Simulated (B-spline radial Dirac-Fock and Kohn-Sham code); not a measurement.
**Two-hole binding energies of Es³⁺**

System: einsteinium as Es³⁺ in the configuration 1s2 2s2 2p6 3s2 3p6 3d10 4s2 4p6 4d10 4f14 5s2 5p6 5d10 5f10 6s2 6p6.

Level of theory: Dirac-Fock (average of configuration) total-energy differences with a finite nucleus, the Breit interaction including its frequency dependence, and self-energy and vacuum-polarisation corrections; a radial finite-basis atomic code. U is the two-hole binding energy less the two single-hole energies, the effective repulsion of the holes after relaxation. Each two-hole energy is an average over J within one jj subconfiguration.

```tsv
holes	E(a) (eV)	E(b) (eV)	E(ab) (eV)	U (eV)
1s⁻¹ 3p3/2⁻¹	138429.7	5307.0	143900.1	163.4
1s⁻¹ 3d5/2⁻¹	138429.7	4408.3	142984.4	146.4
2p1/2⁻²	25901.7	25901.7	?	?
2p1/2⁻¹ 3p3/2⁻¹	25901.7	5307.0	31351.4	142.7
2p1/2⁻¹ 3d5/2⁻¹	25901.7	4408.3	30457.5	147.5
2p3/2⁻¹ 3p1/2⁻¹	20420.2	6604.3	27183.0	158.5
3d3/2⁻²	4656.7	4656.7	9427.2	113.8
3d3/2⁻¹ 3d5/2⁻¹	4656.7	4408.3	9177.2	112.2
4d3/2⁻²	1070.7	1070.7	2182.3	40.8
4d3/2⁻¹ 4d5/2⁻¹	1070.7	1007.6	2119.3	40.9
4d5/2⁻²	1007.6	1007.6	2055.1	39.8
5p1/2⁻²	394.7	394.7	814.8	25.3
5p1/2⁻¹ 5p3/2⁻¹	394.7	305.6	722.6	22.3
5p3/2⁻²	305.6	305.6	633.2	22.1
```

**Question.** Give the missing two-hole energy and U.

**Answer.** E(ab) = 52300.0 eV and U = 496.7 eV.

Values without a named source are computed, but for edge energies of neutral atoms, which are taken from tables.
